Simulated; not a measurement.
Gas-phase electronic energies from the program, PBE0-D4/def2-TZVP geometries. CBS: MP2 limit from def2 TZ/QZ plus the TZ coupled-cluster correction, frozen cores. This one scheme is used for every species. DFT in def2-TZVPP. def2 core potentials past Kr. For Sn outer-core shells are correlated without core-valence functions, which leaves a few kJ/mol of doubt a bond. One conformer a species, not always the lowest.

Consider the cleavage of the Sn–Si bond: `CC[SiH2][SnH3]` + `C#CN` → `C#C[NH][SnH3]` + `CC[SiH3]`.

`CC[SiH2][SnH3]`:

Z-matrix (Å, degrees):
```
C
C 1 1.525
H 1 1.093 2 111.6
H 1 1.093 2 111.4 3 -119.8
H 1 1.093 2 111.5 3 120.1
Si 2 1.883 1 113.7 3 61.2
H 2 1.096 1 110.4 3 -177.8
H 2 1.095 1 110.6 3 -60.7
Sn 6 2.564 2 111.6 1 -59.6
H 6 1.491 2 110.0 1 60.6
H 6 1.490 2 110.5 1 179.5
H 9 1.711 6 110.9 2 -55.8
H 9 1.709 6 111.6 2 -175.8
H 9 1.710 6 111.8 2 63.8
```

`C#CN`:

Cartesian coordinates in Å:
```
C -0.616 -1.251 0.380
C -0.103 -0.193 0.130
N 0.469 1.003 -0.083
H -1.069 -2.188 0.595
H 1.417 0.967 -0.426
H -0.097 1.661 -0.596
```

`C#C[NH][SnH3]`:

Cartesian coordinates in Å:
```
C 2.330 0.316 0.608
C 1.134 0.254 0.749
N -0.190 0.133 0.847
Sn -1.309 -0.346 -0.797
H 3.386 0.367 0.510
H -0.615 0.665 1.591
H -0.815 -1.904 -1.258
H -2.914 -0.287 -0.230
H -1.007 0.803 -2.020
```

`CC[SiH3]`:

```xyz
11

C     1.031    0.934   -0.290
C    -0.431    0.565   -0.056
Si   -0.692   -1.256    0.312
H     1.148    2.000   -0.502
H     1.450    0.383   -1.136
H     1.645    0.703    0.584
H    -1.037    0.826   -0.931
H    -0.843    1.143    0.778
H     0.064   -1.652    1.533
H    -0.202   -2.089   -0.822
H    -2.133   -1.557    0.531
```

```csv
species,PBE energy (Eh)
`CC[SiH2][SnH3]`,-585.76153
`C#CN`,-132.57334
`C#C[NH][SnH3]`,-348.04736
`CC[SiH3]`,-370.27532
```

(1) Work out ΔE.

Largest T1 diagnostic among the species: 0.014.

## Answers

(1) ΔE = (-348.04736) + (-370.27532) − (-585.76153) − (-132.57334) = 0.01219 Eh = +0.33 eV. CCSD(T)/CBS gives +0.23 eV.

In def2-TZVPP, CCSD(T) changes the Hartree–Fock value by +0.12 eV (the triples alone add +0.00 eV) and MP2 changes it by +0.10 eV.

Wall times of runs on species here (6 to 14 atoms): PBE0-D4/def2-TZVPP single point (4 runs), 0.6 to 3.7 s each on 2 threads, plus one NVIDIA H100 GPU for one of the runs; PBE0-D4/def2-TZVP relaxation (4 runs), 4.1 to 25 s each on 2 threads, plus one NVIDIA H100 GPU for one of the runs; CCSD(T)/def2-TZVPP single point (4 runs), 3.3 s to 2.7 min each on 2 threads, plus one NVIDIA H100 GPU for one of the runs; PBE0-D4/def2-TZVP vibrational analysis (3 runs), 15 s to 2.9 min each on 2 threads. They ran on AMD EPYC 7R13 or Arm Neoverse V1 (where recorded). Some hosts and some GPUs were shared, and the program was a development build.
